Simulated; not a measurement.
Reactions of `C[Se][SiH3]`.

Computed with an electronic-structure code on PBE0-D4/def2-TZVP structures; ΔE is electronic, products minus reactants. CBS: MP2 limit from def2 TZ/QZ plus the TZ coupled-cluster correction, frozen cores. This one scheme is used for every species. Functionals use def2-TZVPP. Elements past krypton have def2 core potentials. For I, Se, Sn outer-core shells are correlated without core-valence functions, which leaves a few kJ/mol of doubt a bond. Scalar relativity is left out up to krypton. One conformer a species, not always the lowest.

```
                                                                             reaction  r2SCAN-D4 (kJ/mol)  PBE0-D4 (kJ/mol)  MP2/CBS(def2) (kJ/mol)  CCSD(T)/CBS(def2) (kJ/mol)
`C[Se][SiH3]` + `[CH3][Sn]([CH3])([F])[Cl]` → `C[Se][Sn]([CH3])([F])[Cl]` + `C[SiH3]`                 -32               -30                     -29                         -28
                                      `C[Se][SiH3]` + `[SnH4]` → `C[Se][SnH3]` + SiH₄                 -13               -13                     -23                         -21
                                `C[Se][SiH3]` + `CC(=N)Cl` → `C[Se][SiH2]Cl` + `CC=N`                -114              -118                    -128                        -126
               `C[Se][SiH3]` + `CO[SiH](O)[SiH3]` → `CO[SiH2][Se]C` + `O[SiH2][SiH3]`                  14                14                      13                          14
                                             `C[Se][SiH3]` + H₂ → `[SiH3][SeH]` + CH₄                 -75               -75                     -68                         -73
       `C[Se][SiH3]` + `[CH3][Al]([F])[F]` → `[F][Al]([F])[SiH3]` + dimethyl selenide                 101                94                     111                         100
          `C[Se][SiH3]` + `O[CH2][SnH]([F])[Cl]` → `[F][SnH]([SiH3])[Cl]` + `C[Se]CO`                  23                22                      34                          31
                              `C[Se][SiH3]` + `C=C(O)CO` → `C[Se][SiH2]O` + `C=C(C)O`                -178              -171                    -191                        -181
                                                 `C[Se][SiH3]` + H₂ → `C[SeH]` + SiH₄                  42                41                      52                          41
                 `C[Se][SiH3]` + `C[SiH](C)I` → `C[SiH]([SiH3])I` + dimethyl selenide                 104                98                     113                         105
```

Largest T1 diagnostic: 0.014, for `[F][Al]([F])[SiH3]`.

Wall-clock times of runs on species here (2 to 13 atoms): PBE0-D4/def2-TZVPP single point (28 runs), 0.05 to 18 s each on 2 to 4 threads, plus one NVIDIA H100 GPU for 2 of the runs; r2SCAN-D4/def2-TZVPP single point (28 runs), 0.2 to 16 s each on 2 to 4 threads, plus one NVIDIA H100 GPU for 2 of the runs; PBE0-D4/def2-TZVP relaxation (28 runs), 0.15 to 70 s each on 2 to 4 threads, plus one NVIDIA H100 GPU for 3 of the runs; CCSD(T)/def2-TZVPP single point (28 runs), 0.1 s to 5.9 min each on 2 to 4 threads, plus one NVIDIA H100 GPU for 4 of the runs; PBE0-D4/def2-TZVP vibrational analysis (20 runs), 0.15 s to 4.1 min each on 2 to 4 threads. They ran on various AMD EPYC and Arm Neoverse processors (where recorded). Some hosts and some GPUs were shared, so the times are rough. The program was a development build.
